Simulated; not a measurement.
Fm XLI, 60 electrons, occupied as [Kr] 4d10 4f14. All-electron calculation, scalar-relativistic Kohn-Sham, BLYP, spin-unpolarised, spherical densities, point nucleus. Program: a radial shooting solver on a logarithmic mesh with Libxc functionals.

Normalised radial functions P(r) = r R(r), r in bohr:

r,4s,4d
0.001319,0.4544,0.0002
0.001487,0.4818,0.0003
0.001676,0.5092,0.0004
0.00189,0.5361,0.0005
0.002131,0.5621,0.0007
0.002403,0.5863,0.0009
0.002709,0.6080,0.0013
0.003055,0.6262,0.0017
0.003444,0.6397,0.0023
0.003883,0.6471,0.0032
0.004378,0.6470,0.0044
0.004936,0.6376,0.0060
0.005566,0.6171,0.0081
0.006275,0.5836,0.0110
0.007075,0.5352,0.0150
0.007978,0.4701,0.0203
0.009067,0.3805,0.0280
0.01022,0.2768,0.0376
0.01153,0.1539,0.0505
0.013,0.0130,0.0674
0.01465,-0.1430,0.0896
0.01652,-0.3093,0.1183
0.01863,-0.4787,0.1551
0.021,-0.6413,0.2018
0.02368,-0.7845,0.2602
0.0267,-0.8935,0.3318
0.0301,-0.9519,0.4182
0.03394,-0.9435,0.5198
0.03827,-0.8545,0.6358
0.04315,-0.6763,0.7635
0.04865,-0.4093,0.8975
0.05485,-0.0660,1.0291
0.06234,0.3532,1.1522
0.07029,0.7502,1.2341
0.07925,1.0938,1.2635
0.08936,1.3214,1.2194
0.1007,1.3751,1.0832
0.1136,1.2149,0.8424
0.1281,0.8321,0.4957
0.1444,0.2588,0.0570
0.1628,-0.4314,-0.4423
0.1836,-1.1339,-0.9549
0.207,-1.7340,-1.4231
0.2334,-2.1340,-1.7886
0.2631,-2.2790,-2.0046
0.2967,-2.1705,-2.0475
0.3345,-1.8638,-1.9229
0.3771,-1.4470,-1.6644
0.4286,-0.9862,-1.3015
0.4833,-0.6153,-0.9432
0.5449,-0.3413,-0.6208
0.6144,-0.1664,-0.3676
0.6927,-0.0704,-0.1936
0.781,-0.0254,-0.0895
0.8806,-0.0077,-0.0359
0.9929,-0.0019,-0.0123

4s: eigenvalue -3231.1 eV, 3 radial nodes at r = 0.0131, 0.0560, 0.151 bohr, <r> = 0.276 bohr, 90 % of the charge inside 0.393 bohr. 4d: eigenvalue -2307.8 eV, 1 radial node at r = 0.146 bohr, <r> = 0.306 bohr, 90 % of the charge inside 0.449 bohr.

The calculation behind this took 0.17 s on one thread (processor not recorded).
